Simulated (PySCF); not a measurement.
Intended: C₄H₄N, charge -1, singlet, geometry from GFN2-xTB (a state made from the parent by changing its charge), DF-MP2/def2-SVP run with PySCF.

The PySCF input:
```python
from pyscf import gto, scf, mp

mol = gto.M(
    atom='''
C     0.274514    1.101906    0.290026
C     1.127797    0.097396   -0.129268
N     0.473524   -1.054940   -0.381024
C    -0.820774   -0.781397   -0.117780
C    -1.004757    0.524963    0.297568
H     0.538253    2.120371    0.556685
H     2.204528    0.155130   -0.263194
H    -1.578065   -1.550794   -0.240893
H    -1.940071    1.002664    0.571296
''',
    basis='def2-svp',
    charge=-1,
    spin=0,
    verbose=3,
)

mf = scf.RHF(mol)
mf = mf.density_fit(auxbasis='def2-universal-jkfit')
mf.kernel()

pt = mp.MP2(mf, frozen=[1, 2, 3, 4, 5])
pt.kernel()
print('E(MP2) = %.10f' % pt.e_tot)
```

It wrote (shortened):

```
converged SCF energy = -208.053729074707
E(DFRMP2) = -208.696617107207  E_corr = -0.642888032499967
E(SCS-DFRMP2) = -208.673373031425  E_corr = -0.619643956718007
E(MP2) = -208.6966171072
```

Task: What went wrong, and how is it mended?

Result: The frozen orbitals were listed from 1, but PySCF counts from 0. The run ends without an error, but with the wrong result: -208.69662 Eh against -208.75279 Eh for the correct input (35.25 kcal/mol). Signs: MP2 correlation energy -0.6429 Eh in place of -0.6991 Eh. Mend: frozen=5.
```diff
-pt = mp.MP2(mf, frozen=[1, 2, 3, 4, 5])
+pt = mp.MP2(mf, frozen=5)
 pt.kernel()
```
